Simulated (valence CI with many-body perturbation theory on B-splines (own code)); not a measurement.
Values are calculated unless marked as measured or tabulated.
# A CI+MBPT run for Lr40+

The program does CI of the valence electrons with many-body perturbation theory for a frozen closed Dirac-Fock core.

Command, and the settings that its task file holds:

```sh
python run_cv.py task.json out
```

```
atom Lr  Z=103  mass_number=266  rms_radius_fm=5.9465
core [Kr] 4d10 4f14
valence 5s2 6p1
avg = 1
basis = S
breit = 1
cap = 10000
capref = 1200
cscale = 1
de = 0.0
dress = 0
eps = 2e-08
extrap = 1
h = 0.27
hh = 1
l2 = 3
lcore = 6
maxit = 60
n2 = 5
natural = 1
nlev = 20
nno = [3, 3, 3, 2, 1]
nroot = 26
nsp = [3, 3, 2, 1, 0]
pt2 = 1
qed = 1
rpa = 1
s1 = 1
s2 = 1
s3 = 1
screen = 1
tol = 2e-05
whole = 1
```

(1) What became of the run, and why?

Results:

(1) It gave no result: the start configuration must fill the lowest shells above the core. The program said: "6p is not the lowest shell of its kind above the core".

Run time: the run behind this lasted 0.5 s of wall time on one thread of Arm Neoverse V1. The host was shared with other jobs, which can slow a run.
